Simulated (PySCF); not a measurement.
# Molecular orbitals of AtO

PBE at R = 2.034 Å; basis At def2-SVPD with ECP60, O def2-SVPD; scalar-relativistic core potentials; PySCF 2.14. State: ²Π (doublet), unpaired electrons π ↑. Only the outer orbitals are listed, counted within each symmetry, core potentials removing the inner ones.

```tsv
spin	orbital	occ.	ε (eV)	on At (%)	main shells (%)
α	5σ	1	-23.72	20	76 O s, 19 At s
α	6σ	1	-19.35	77	76 At s, 23 O s
α	7σ	1	-9.90	36	59 O p, 34 At p
α	3π	1	-9.22	30	69 O p, 30 At p
α	3π	1	-8.29	47	52 O p, 47 At p
α	4π	1	-6.85	71	70 At p, 30 O p
α	4π	1	-6.02	54	53 At p, 46 O p
α	8σ	0	-3.79	72	63 At p, 30 O p
β	5σ	1	-22.99	28	67 O s, 27 At s
β	6σ	1	-18.89	70	68 At s, 30 O s
β	7σ	1	-9.53	38	56 O p, 36 At p
β	3π	1	-8.06	53	53 At p, 46 O p
β	3π	1	-8.04	61	61 At p, 38 O p
β	4π	1	-5.73	48	52 O p, 46 At p
β	4π	0	-5.56	40	61 O p, 38 At p
β	8σ	0	-3.51	69	60 At p, 33 O p
```

Q: Which are the highest filled and the lowest empty level, where do they sit, and how wide is the gap?

A: Highest filled β 4π at -5.73 eV (in %: 52 O p, 46 At p); lowest empty β 4π at -5.56 eV (in %: 61 O p, 38 At p); the gap at PBE is 0.17 eV. Both belong to one degenerate shell, split only by its one-sided filling, so this is no excitation gap.

```
bond order (Mayer)                              : 1.34
⟨S²⟩                                            : 0.753
charge on At (Mulliken, basis-dependent)        : 0.66
charge on At (Löwdin, basis-dependent)          : 0.88
dipole moment (positive dipole means At(−)O(+)) : -3.04 D
polarisability along the bond                   : 58.8 bohr³
polarisability across the bond                  : 40.5 bohr³
```

Spin–orbit coupling is left out, which matters for elements this heavy, above all for dissociation energies. The state is the lowest determinant that a PBE0 search found; another state may lie lower at other levels.
